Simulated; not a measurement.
Program: an electronic-structure code. Geometries: PBE0-D4/def2-TZVP. ΔE: electronic, gas phase. CCSD(T)/CBS is the MP2 limit (def2-TZVPP, def2-QZVPP) plus CCSD(T) − MP2 in def2-TZVPP, frozen cores. DFT in def2-TZVPP. HSE06 is defined as in plane-wave codes. For Ga outer-core shells are correlated without core-valence functions, which leaves a few kJ/mol of doubt a bond. Scalar relativity is left out up to krypton. Each species was taken in one conformer, which may not be the lowest.

Reaction (redistribution): `CN(C)[Si]N` + `[F][GaH2]` → `CN(C)[Si]F` + `[NH2][GaH2]`

```
          level  ΔE (kcal/mol)  difference from CCSD(T)/CBS
         PBE-D4           -9.1                          2.3
      revPBE-D4           -7.9                          3.5
         B97M-V           -9.3                          2.1
           PBE0           -9.4                          2.0
        r2SCANh           -9.6                          1.8
          HSE06           -9.4                          2.0
   MP2/def2-SVP           -8.1                          3.3
 MP2/def2-TZVPP           -9.9                          1.5
CCSD/def2-TZVPP          -10.3                          1.1
   HF/CBS(def2)           -9.0                          2.4
    CCSD(T)/CBS          -11.4                            0
```

Largest T1 diagnostic among the species: 0.014.

At CCSD(T), def2-SVP lies +2.8 kcal/mol from the extrapolated value and def2-TZVPP +1.1 kcal/mol. Leaving LDA and LC-ωPBE aside and taking each functional with its dispersion term where it has one, the values, not all of them listed here, spread over 2.2 kcal/mol, from B2PLYP to revPBE-D4. LDA lies −1.2 kcal/mol from PBE without D4. In def2-TZVPP, CCSD(T) changes the Hartree–Fock value by −1.2 kcal/mol (the triples alone add +0.1 kcal/mol) and MP2 changes it by −0.9 kcal/mol.

CCSD(T)/CBS has its own doubt, a few kJ/mol and more with outer-core shells, so smaller differences from it don't rank the levels.

Wall times of runs on species here (4 to 13 atoms): revPBE-D4/def2-TZVPP single point (4 runs), 0.35 to 2.6 s each on 2 to 4 threads; LC-wPBE/def2-TZVPP single point (4 runs), 0.45 to 3.3 s each on 2 to 4 threads; CCSD(T)/def2-SVP single point (4 runs), 0.5 to 9 s each on 2 to 4 threads; PBE0-D4/def2-TZVP relaxation (4 runs), 2.3 to 41 s each on 2 to 4 threads; MP2/def2-QZVPP single point (2 runs), 11 to 35 s each on 4 threads; PBE0-D4/def2-TZVP vibrational analysis (4 runs), 11 s to 3.4 min each on 2 to 4 threads. They ran on AMD EPYC 9R45 or Arm Neoverse V1 (where recorded). Some hosts were shared, and the program was a development build.
